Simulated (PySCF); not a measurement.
Isomers of C12H16NbO2 (doublet state), from PySCF 2.14.0, PBE0-D3(BJ)/def2-SVP geometry optimisation, gas phase, def2 core potentials past Kr. One conformer each, no zero-point energy, no frequencies.

Problem. Which is lower in electronic energy at this level?
A. NbCp2(OMe)2 (`C[O][Nb+2]12345678([O]C)(<-[cH]9[cH]->1[cH]->2[cH-]->3[cH]->49)<-[cH]1[cH]->5[cH]->6[cH-]->7[cH]->81`) [radical]: A = 704.3, B = 613.3, C = 541.5 MHz, dipole 2.47 D
B. Nb(C5H4Me)2(OH)2 (`C[c-]12->[Nb+2]3456789([OH])([OH])(<-[cH]([cH]->3[cH]->41)[cH]->52)<-[cH]1[cH]->6[cH]->7[c-]->8(C)[cH]->91`) [radical]: A = 965.5, B = 481.5, C = 467.8 MHz, dipole 0.77 D

Solution. B. That is Nb(C5H4Me)2(OH)2 (`C[c-]12->[Nb+2]3456789([OH])([OH])(<-[cH]([cH]->3[cH]->41)[cH]->52)<-[cH]1[cH]->6[cH]->7[c-]->8(C)[cH]->91`) [radical], 29.9 kcal/mol below the other.

```tsv
SMILES	mapped SMILES	E (Eh)	relative (kcal/mol)	relative (kJ/mol)	dipole (D)	⟨S²⟩
C[c-]12->[Nb+2]3456789([OH])([OH])(<-[cH]([cH]->3[cH]->41)[cH]->52)<-[cH]1[cH]->6[cH]->7[c-]->8(C)[cH]->91	–	-673.32028	0.0	0.0	0.77	0.754
C[O][Nb+2]12345678([O]C)(<-[cH]9[cH]->1[cH]->2[cH-]->3[cH]->49)<-[cH]1[cH]->5[cH]->6[cH-]->7[cH]->81	–	-673.27259	29.9	125.2	2.47	0.754
```

Time and hardware: of two timed runs behind this (PBE0-D3(BJ)/def2-SVP geometry optimisation; inputs of 31 atoms), the shorter took 63 min of wall time and the longer 65 min, on one thread of AMD EPYC 9R45 or Arm Neoverse V2. The hosts were shared with other jobs, which can slow a run.
